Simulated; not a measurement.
Reactions of BClH4SeSi, SMILES `[SiH3]B(Cl)[SeH]`.

Program: an electronic-structure code. Geometries: PBE0-D4/def2-TZVP. ΔE: electronic, gas phase. CBS: MP2 limit from def2 TZ/QZ plus the TZ coupled-cluster correction, frozen cores. This one scheme is used for every species. DFT in def2-TZVPP. Elements past krypton have def2 core potentials. For Ga, Se, Sn outer-core shells are correlated without core-valence functions, which leaves a few kJ/mol of doubt a bond. Scalar relativity is left out up to krypton. Each species was taken in one conformer, which may not be the lowest.

```json
{"reaction": "`[SiH3]B(Cl)[SeH]` + `[Cl][SnH3]` → `[SeH][SnH3]` + `[SiH3]B(Cl)Cl`", "B2PLYP (eV)": "0.06", "ωB97M-V (eV)": "0.04", "HF/CBS(def2) (eV)": "0.05"}
{"reaction": "`[SiH3]B(Cl)[SeH]` + `[CH3][GaH2]` → `CB([SiH3])Cl` + `[GaH2][SeH]`", "B2PLYP (eV)": "-0.60", "ωB97M-V (eV)": "-0.61", "HF/CBS(def2) (eV)": "-0.80"}
{"reaction": "`[SiH3]B(Cl)[SeH]` + `[SiH3]CS` → `SC[SiH2][SeH]` + `[SiH3]BCl`", "B2PLYP (eV)": "0.28", "ωB97M-V (eV)": "0.24", "HF/CBS(def2) (eV)": "0.12"}
{"reaction": "`[SiH3]B(Cl)[SeH]` + `O[SiH2]OCF` → `FCO[SiH2][SeH]` + `OB([SiH3])Cl`", "B2PLYP (eV)": "-0.23", "ωB97M-V (eV)": "-0.29", "HF/CBS(def2) (eV)": "-0.28"}
{"reaction": "`[SiH3]B(Cl)[SeH]` + `CB(Cl)Cl` → `CB([SiH3])Cl` + `ClB(Cl)[SeH]`", "B2PLYP (eV)": "0.25", "ωB97M-V (eV)": "0.24", "HF/CBS(def2) (eV)": "0.24"}
{"reaction": "`[SiH3]B(Cl)[SeH]` + `N=C(N)O` → `N=C(N)O[SiH3]` + `ClB[SeH]`", "B2PLYP (eV)": "-0.99", "ωB97M-V (eV)": "-0.97", "HF/CBS(def2) (eV)": "-1.20"}
{"reaction": "`[SiH3]B(Cl)[SeH]` + `C=[N][AlH2]` → `[AlH2]/[N]=C\\[SeH]` + `[SiH3]BCl`", "B2PLYP (eV)": "0.89", "ωB97M-V (eV)": "0.95", "HF/CBS(def2) (eV)": "0.88"}
{"reaction": "`[SiH3]B(Cl)[SeH]` + `CB[SiH2]N` → `CBB([SiH3])Cl` + `N[SiH2][SeH]`", "B2PLYP (eV)": "-0.07", "ωB97M-V (eV)": "-0.10", "HF/CBS(def2) (eV)": "-0.21"}
{"reaction": "`[SiH3]B(Cl)[SeH]` + `C=C(O)[SiH2]O` → `C=C(O)B([SiH3])Cl` + `O[SiH2][SeH]`", "B2PLYP (eV)": "-0.07", "ωB97M-V (eV)": "-0.10", "HF/CBS(def2) (eV)": "-0.14"}
{"reaction": "`[SiH3]B(Cl)[SeH]` + `C=[CH][Al]([CH3])[CH3]` → `C=[CH][Al]([CH3])[SiH3]` + `CB(Cl)[SeH]`", "B2PLYP (eV)": "-0.26", "ωB97M-V (eV)": "-0.26", "HF/CBS(def2) (eV)": "-0.33"}
```

Q: Give the CCSD(T)/CBS values in the same order. (An estimate is asked.)

A: Computed: 0.08, -0.54, 0.27, -0.21, 0.26, -0.94, 0.99, -0.05, -0.07, -0.26 eV.

Largest T1 diagnostic: 0.015, for `C=[N][AlH2]`.

Wall-clock times of runs on species here (5 to 14 atoms): PBE0-D4/def2-TZVPP single point (29 runs), 1.1 to 6.5 s each on 2 to 4 threads; B97M-V/def2-TZVPP single point (23 runs), 2.7 to 15 s each on 2 to 4 threads; wB97M-V/def2-TZVPP single point (29 runs), 3.6 to 20 s each on 2 to 4 threads; PBE0-D4/def2-TZVP relaxation (29 runs), 5.5 s to 4.2 min each on 2 to 4 threads; CCSD(T)/def2-TZVPP single point (29 runs), 2.2 s to 13 min each on 2 to 4 threads, plus one NVIDIA H100 GPU for one of the runs; PBE0-D4/def2-TZVP vibrational analysis (23 runs), 15 s to 7.9 min each on 2 to 4 threads. They ran on various AMD EPYC, Arm Neoverse and Intel Xeon processors (where recorded). Some hosts and some GPUs were shared with other jobs. The program was a development build.
